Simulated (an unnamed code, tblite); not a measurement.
Removing and adding an electron: trans-[Co(NH3)2(acac)2]+ (C₁₀H₂₀CoN₂O₄⁺). Charge 1, multiplicity 1. Geometry: r2SCAN-D4/def2-SVP. The unnamed code, gas phase; energy differences of separate SCF runs; the oxidised species was run as a doublet alone; the reduced species was run as a doublet alone.

```csv
atom,x (Å),y (Å),z (Å)
Co1,-0.001,0.000,0.000
N2,1.712,0.751,-0.541
H3,2.311,0.964,0.263
H4,1.567,1.620,-1.063
H5,2.212,0.088,-1.140
N6,-1.713,-0.752,0.541
H7,-2.315,-0.958,-0.261
H8,-2.211,-0.094,1.147
H9,-1.567,-1.625,1.056
O10,0.179,-1.355,-1.297
C11,-0.439,-1.387,-2.418
C12,-0.222,-2.636,-3.220
C13,-1.259,-0.355,-2.912
C14,-1.399,0.895,-2.281
C15,-2.170,1.999,-2.944
O16,-0.895,1.200,-1.144
H17,-0.756,-2.616,-4.178
H18,0.856,-2.770,-3.402
H19,-0.549,-3.509,-2.633
H20,-1.739,-0.499,-3.881
H21,-2.576,1.700,-3.918
H22,-1.513,2.874,-3.072
H23,-2.990,2.320,-2.282
O24,-0.181,1.354,1.298
C25,0.440,1.388,2.418
C26,0.220,2.635,3.221
C27,1.263,0.357,2.910
C28,1.400,-0.894,2.281
C29,2.173,-1.997,2.942
O30,0.894,-1.200,1.145
H31,0.778,2.628,4.165
H32,0.514,3.513,2.622
H33,-0.855,2.748,3.431
H34,1.744,0.502,3.878
H35,2.587,-1.694,3.912
H36,2.987,-2.324,2.276
H37,1.515,-2.870,3.081
```

The xTB rows come from tblite. Single mean-field runs in def2-TZVP are fitted with def2-universal-jkfit. HOMO above LUMO, or a gap near zero within one spin, warns that the state may not be the lowest or that an electron is smeared out.

```tsv
level	−HOMO (eV)	vertical IE (eV)	−LUMO (eV)	vertical EA (eV)	HOMO–LUMO gap (eV)	IE − EA (eV)	remarks
GFN2-xTB	12.96	15.32	10.91	8.50	2.05	6.82	–
r2SCANh-D4/def2-TZVP	9.43	11.19	5.66	4.21	3.77	6.98	restricted SCF unstable in HF (+1 singlet), spin-contaminated (⟨S²⟩ 0.88) (doublet)
PBE0-D4/def2-TZVP	9.99	11.42	5.04	4.37	4.95	7.05	restricted SCF unstable in HF (+1 singlet), spin-contaminated (⟨S²⟩ 0.83) (doublet)
ωB97M-V/def2-TZVP	12.18	11.75	2.82	4.32	9.36	7.43	restricted SCF unstable in HF (+1 singlet)
```

(1) Estimate the rows for GFN1-xTB, PBE-D4/def2-TZVP, r2SCAN-D4/def2-TZVP.

Answers

(1) 
```json
{"level": "GFN1-xTB", "−HOMO (eV)": "14.49", "vertical IE (eV)": "16.75", "−LUMO (eV)": "12.15", "vertical EA (eV)": "9.67", "HOMO–LUMO gap (eV)": "2.34", "IE − EA (eV)": "7.07", "remarks": "–"}
{"level": "PBE-D4/def2-TZVP", "−HOMO (eV)": "8.40", "vertical IE (eV)": "10.69", "−LUMO (eV)": "6.37", "vertical EA (eV)": "4.01", "HOMO–LUMO gap (eV)": "2.03", "IE − EA (eV)": "6.68", "remarks": "gap within one spin near zero (doublet), restricted SCF unstable in HF (+1 singlet)"}
{"level": "r2SCAN-D4/def2-TZVP", "−HOMO (eV)": "8.82", "vertical IE (eV)": "10.91", "−LUMO (eV)": "6.16", "vertical EA (eV)": "4.05", "HOMO–LUMO gap (eV)": "2.65", "IE − EA (eV)": "6.87", "remarks": "restricted SCF unstable in HF (+1 singlet)"}
```

Relaxing the oxidised species (r2SCAN-D4/def2-SVP) changes its energy by -0.01 eV at PBE-D4/def2-TZVP, so the adiabatic ionisation energy to this nearest minimum is 10.68 eV. At PBE0-D4/def2-TZVP it is 11.37 eV.  Run but left out: HF/def2-TZVP (singlet: restricted singlet, unstable in another Hartree–Fock run and untested here).   Raw xTB energy differences between charge states are shifted by several eV; the methods need an empirical correction for them.

Wall time of the runs with 37 atoms in the input: PBE-D4/def2-TZVP single point in the unnamed code (4 runs), 6.5 to 10 s each on one NVIDIA H100 GPU, with 2 threads; r2SCAN-D4/def2-TZVP single point in the unnamed code (3 runs), 5 to 14 s each on one NVIDIA H100 GPU, with 2 threads; PBE0-D4/def2-TZVP single point in the unnamed code (3 runs), 5.5 to 24 s each on one NVIDIA H100 GPU, with 2 threads; r2SCANh-D4/def2-TZVP single point in the unnamed code (3 runs), 5.5 to 17 s each on one NVIDIA H100 GPU, with 2 threads; wB97M-V/def2-TZVP single point in the unnamed code (3 runs), 13 to 33 s each on one NVIDIA H100 GPU, with 2 threads. They ran on 2 threads of AMD EPYC 7R13, plus one NVIDIA H100 GPU. The times give a sense of scale, and aren't a controlled comparison. The hosts and some GPUs were shared, and the unnamed code was a development build.
